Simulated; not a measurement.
The numbers below are computed, except where a source is named.
Ra3+, 85 electrons, occupied as [Hg] 6p5 (the NIST ground configuration). Code: a radial shooting solver on a logarithmic mesh with Libxc functionals. Model: Dirac Kohn-Sham, Slater X-alpha with alpha = 0.699, spin-unpolarised, spherical densities, finite nucleus; open shells fill j = l - 1/2 first; Fermi nuclear charge, rms radius 5.7211 fm.

Spin-orbit splittings of the eigenvalues, e(l+1/2) - e(l-1/2), with zeta = 2 splitting/(2l+1) and mean radii in bohr:

| shell | occ. | splitting (eV) | zeta (eV) | <r> j=l-1/2 | <r> j=l+1/2 |
|---|---|---|---|---|---|
| 2p | 6 | 3075 | 2050 | 0.04921 | 0.05889 |
| 3p | 6 | 700.0 | 466.7 | 0.1480 | 0.1655 |
| 3d | 10 | 145.4 | 58.15 | 0.1431 | 0.1483 |
| 4p | 6 | 178.5 | 119.0 | 0.3428 | 0.3786 |
| 4d | 10 | 33.21 | 13.28 | 0.3777 | 0.3887 |
| 4f | 14 | 8.269 | 2.363 | 0.3845 | 0.3901 |
| 5p | 6 | 39.51 | 26.34 | 0.7664 | 0.8481 |
| 5d | 10 | 5.624 | 2.250 | 0.9758 | 1.007 |
| 6p | 5 | 6.297 | 4.198 | 1.848 | 2.061 |

Timing: the run behind this took 0.22 s of wall time on one thread (processor not recorded).
